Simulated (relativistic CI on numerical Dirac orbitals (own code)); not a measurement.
Level scheme of Mc70+

Method of calculation: Dirac-Coulomb-Breit CI, separate exchange-only KLI orbitals for each configuration, model QED, unscaled Slater integrals (own radial code, finite nucleus).

CI space (outside the closed core [Ar] 3d10): 4s²4p⁶4d⁹, 4s²4p⁶4d⁸4f, 4s²4p⁵4d¹⁰, 4s²4p⁵4d⁹4f, 4s4p⁶4d¹⁰, 4s4p⁶4d⁹4f, 4s²4p⁶4d⁸5s, 4s²4p⁶4d⁷4f5s, 4s²4p⁶4d⁸5p, 4s²4p⁵4d⁹5s, 4s²4p⁶4d⁷5s5p, 4s²4p⁶4d⁸5f, 4s4p⁶4d⁸4f5s, 4s²4p⁵4d⁹5d, 4p⁶4d¹⁰4f, 4s²4p⁶4d⁸6p, 4s²4p⁶4d⁸6f, 4s²4p⁵4d⁹5g, 4s4p⁶4d⁹5p, 4s²4p⁵4d⁹6s, 4s²4p⁶4d⁸7p, 4p⁶4d¹⁰5p, 4s²4p⁶4d⁸7f, 4p⁶4d⁹4f², 4p⁶4d⁸4f³, 4p⁵4d¹⁰4f², 4p⁵4d⁹4f³, 4p⁶4d⁸4f²5s, 4s²4p⁶4d⁷5s², 4s²4p⁶4d⁶4f5s², 4s²4p⁵4d⁷4f5s², 4s4p⁶4d⁷4f5s², 4p⁶4d¹⁰5s, 4p⁵4d¹⁰4f5s. Double excitations out of closed p, d and f shells are left out; levels of such configurations are missing from the list, as are those of other unlisted configurations, and high levels can miss mixing partners. These lack a partner that the ground configuration has and come out too high: 4s²4p⁶4d⁸5p, 4s²4p⁵4d⁹5s, 4s²4p⁶4d⁸5f, 4s²4p⁵4d⁹5d, 4s²4p⁶4d⁸6p.

The lowest level is 4s²4p⁶4d⁹ ²D5/2, with 100 % of that term; Hund's rules for 4s²4p⁶4d⁹ give ²D with J = 5/2, in agreement.

| No. | Configuration | Term | J | E (10³ cm⁻¹) | % | Next component (%) | Lifetime (s) | jj configuration (%) |
| --- | --- | --- | --- | --- | --- | --- | --- | --- |
| 1 | 4s²4p⁶4d⁹ | ²D | 5/2 | 0.0 | 100 |  |  | 4d5/2^5 (100) |
| 2 | 4s²4p⁶4d⁹ | ²D | 3/2 | 1396.3 | 100 |  | 2.31e-08 | 4d3/2^3 4d5/2^6 (100) |
| 3 | 4s²4p⁶4d⁸4f | ²F° | 5/2 | 3140.5 | 29 | 26 ⁴D° | 3.36e-10 | 4d5/2^4 4f5/2 (100) |
| 4 | 4s²4p⁶4d⁸4f | ⁴P° | 3/2 | 3166.9 | 35 | 20 ⁴D° | 3.03e-11 | 4d5/2^4 4f5/2 (99) |
| 5 | 4s²4p⁶4d⁸4f | ⁴F° | 7/2 | 3177.8 | 36 | 23 ²G° | 8.20e-11 | 4d5/2^4 4f5/2 (97) |
| 6 | 4s²4p⁶4d⁸4f | ²I° | 13/2 | 3196.7 | 46 | 30 ⁴I° |  | 4d5/2^4 4f5/2 (100) |
| 7 | 4s²4p⁶4d⁸4f | ⁴G° | 9/2 | 3218.2 | 31 | 25 ²H° | 5.58e-04 | 4d5/2^4 4f5/2 (99) |
| 8 | 4s²4p⁶4d⁸4f | ²F° | 5/2 | 3229.4 | 38 | 20 ⁴F° | 2.92e-10 | 4d5/2^4 4f5/2 (98) |
| 9 | 4s²4p⁶4d⁸4f | ⁴H° | 11/2 | 3238.1 | 34 | 32 ²H° | 1.69e-03 | 4d5/2^4 4f5/2 (99) |
| 10 | 4s²4p⁶4d⁸4f | ²G° | 7/2 | 3274.0 | 34 | 23 ⁴F° | 6.00e-08 | 4d5/2^4 4f5/2 (99) |
| 11 | 4s²4p⁶4d⁸4f | ²D° | 3/2 | 3284.7 | 47 | 26 ⁴D° | 4.85e-10 | 4d5/2^4 4f5/2 (99) |
| 12 | 4s²4p⁶4d⁸4f | ²H° | 9/2 | 3310.3 | 36 | 27 ²G° | 3.01e-04 | 4d5/2^4 4f5/2 (99) |
| 13 | 4s²4p⁶4d⁸4f | ²P° | 1/2 | 3319.1 | 50 | 46 ⁴D° | 7.23e-07 | 4d5/2^4 4f5/2 (100) |
| 14 | 4s²4p⁶4d⁸4f | ²F° | 5/2 | 3426.2 | 55 | 23 ⁴G° | 3.45e-09 | 4d5/2^4 4f5/2 (99) |
| 15 | 4s²4p⁶4d⁸4f | ⁴I° | 15/2 | 3606.7 | 82 | 18 ²K° | 1.22e-06 | 4d5/2^4 4f7/2 (100) |
| 16 | 4s²4p⁶4d⁸4f | ²P° | 1/2 | 3618.2 | 46 | 32 ²S° | 3.24e-09 | 4d5/2^4 4f7/2 (100) |
| 17 | 4s²4p⁶4d⁸4f | ²G° | 9/2 | 3623.0 | 54 | 32 ⁴F° | 6.05e-07 | 4d5/2^4 4f7/2 (99) |
| 18 | 4s²4p⁶4d⁸4f | ⁴H° | 13/2 | 3644.4 | 67 | 30 ²I° | 1.16e-06 | 4d5/2^4 4f7/2 (100) |
| 19 | 4s²4p⁶4d⁸4f | ²F° | 7/2 | 3676.4 | 50 | 24 ⁴D° | 1.39e-09 | 4d5/2^4 4f7/2 (99) |
| 20 | 4s²4p⁶4d⁸4f | ²H° | 11/2 | 3678.1 | 47 | 46 ⁴G° | 9.33e-07 | 4d5/2^4 4f7/2 (99) |
| 21 | 4s²4p⁶4d⁸4f | ²P° | 3/2 | 3726.6 | 39 | 29 ²D° | 3.35e-12 | 4d5/2^4 4f7/2 (92) |
| 22 | 4s²4p⁶4d⁸4f | ²G° | 9/2 | 3740.2 | 47 | 37 ⁴F° | 8.30e-07 | 4d5/2^4 4f7/2 (99) |
| 23 | 4s²4p⁶4d⁸4f | ²D° | 5/2 | 3771.3 | 49 | 26 ²F° | 4.65e-10 | 4d5/2^4 4f7/2 (99) |
| 24 | 4s²4p⁶4d⁸4f | ⁴G° | 11/2 | 3775.0 | 50 | 41 ²H° | 7.86e-07 | 4d5/2^4 4f7/2 (100) |
| 25 | 4s²4p⁶4d⁸4f | ²D° | 3/2 | 3813.4 | 38 | 34 ²P° | 3.20e-12 | 4d5/2^4 4f7/2 (97) |
| 26 | 4s²4p⁶4d⁸4f | ²F° | 7/2 | 3881.5 | 54 | 20 ⁴D° | 3.25e-10 | 4d5/2^4 4f7/2 (100) |
| 27 | 4s²4p⁶4d⁸4f | ²D° | 5/2 | 3914.3 | 27 | 26 ²F° | 4.52e-13 | 4d5/2^4 4f7/2 (88) |
| 28 | 4s²4p⁶4d⁸4f | ²F° | 7/2 | 3918.9 | 32 | 21 ⁴F° | 4.44e-13 | 4d5/2^4 4f7/2 (85) |
| 29 | 4s²4p⁵4d¹⁰ | ²P° | 3/2 | 4292.1 | 70 | 13 4s²4p⁶4d⁸4f ²P° | 9.40e-13 | 4p3/2^3 (70) |
| 30 | 4s²4p⁶4d⁸4f | ⁴F° | 3/2 | 4504.6 | 74 | 12 ²D° | 1.01e-10 | 4d3/2^3 4d5/2^5 4f5/2 (98) |
| 31 | 4s²4p⁶4d⁸4f | ⁴D° | 1/2 | 4548.2 | 41 | 35 ⁴P° | 7.40e-11 | 4d3/2^3 4d5/2^5 4f5/2 (99) |
| 32 | 4s²4p⁶4d⁸4f | ⁴G° | 5/2 | 4554.2 | 39 | 33 ⁴F° | 4.39e-11 | 4d3/2^3 4d5/2^5 4f5/2 (98) |
| 33 | 4s²4p⁶4d⁸4f | ⁴I° | 11/2 | 4569.8 | 61 | 25 ²I° | 1.78e-08 | 4d3/2^3 4d5/2^5 4f5/2 (100) |
| 34 | 4s²4p⁶4d⁸4f | ⁴H° | 9/2 | 4583.0 | 48 | 29 ²G° | 1.78e-08 | 4d3/2^3 4d5/2^5 4f5/2 (100) |
| 35 | 4s²4p⁶4d⁸4f | ⁴D° | 3/2 | 4586.8 | 30 | 30 ⁴F° | 5.14e-11 | 4d3/2^3 4d5/2^5 4f5/2 (98) |
| 36 | 4s²4p⁶4d⁸4f | ⁴H° | 7/2 | 4590.4 | 36 | 29 ⁴G° | 5.93e-11 | 4d3/2^3 4d5/2^5 4f5/2 (99) |
| 37 | 4s²4p⁶4d⁸4f | ²K° | 13/2 | 4603.1 | 76 | 16 ²I° | 7.09e-08 | 4d3/2^3 4d5/2^5 4f5/2 (100) |
| 38 | 4s²4p⁶4d⁸4f | ²G° | 9/2 | 4630.6 | 30 | 28 ²H° | 3.35e-08 | 4d3/2^3 4d5/2^5 4f5/2 (99) |
| 39 | 4s²4p⁶4d⁸4f | ²F° | 5/2 | 4647.7 | 32 | 30 ²D° | 1.73e-09 | 4d3/2^3 4d5/2^5 4f5/2 (99) |
| 40 | 4s²4p⁶4d⁸4f | ²F° | 7/2 | 4673.3 | 41 | 30 ²G° | 2.44e-11 | 4d3/2^3 4d5/2^5 4f5/2 (99) |
| 41 | 4s²4p⁶4d⁸4f | ⁴D° | 1/2 | 4675.8 | 59 | 25 ²P° | 1.47e-09 | 4d3/2^3 4d5/2^5 4f5/2 (98) |
| 42 | 4s²4p⁶4d⁸4f | ⁴D° | 3/2 | 4720.3 | 49 | 26 ²D° | 4.51e-11 | 4d3/2^3 4d5/2^5 4f5/2 (99) |
| 43 | 4s²4p⁶4d⁸4f | ²I° | 11/2 | 4735.6 | 67 | 23 ²H° | 5.98e-08 | 4d3/2^3 4d5/2^5 4f5/2 (100) |
| 44 | 4s²4p⁶4d⁸4f | ⁴G° | 5/2 | 4735.8 | 37 | 28 ²D° | 2.73e-11 | 4d3/2^3 4d5/2^5 4f5/2 (99) |
| 45 | 4s²4p⁶4d⁸4f | ⁴G° | 7/2 | 4744.7 | 48 | 32 ²G° | 3.52e-11 | 4d3/2^3 4d5/2^5 4f5/2 (99) |

Energies count from the lowest computed level; ° marks odd parity; lifetimes are radiative, by E1, M1, E2, M2, E3 decay to levels of this space only; some are left blank where a channel outside the calculation adds to the decay or the decay crosses a small, uncertain gap. Filled j subshells are mostly left out of the jj labels.

The mean weight of the leading LS term, summed over parents, in these 45 levels is 49 %, and that of the leading jj configuration (from the same eigenvectors) 98 %, so jj coupling describes them better and the LS labels are nominal.

At this charge energies of transitions that change n are usually good to better than 1 %, and those within a shell (Δn = 0) to a few per cent.

LS names give the leading component of a level, which can be under half, so a name can repeat, a term be missing and a line seem to break the LS rules.

Cost: the run behind this took 12 s on one thread of Arm Neoverse V1. The host was shared with other jobs.
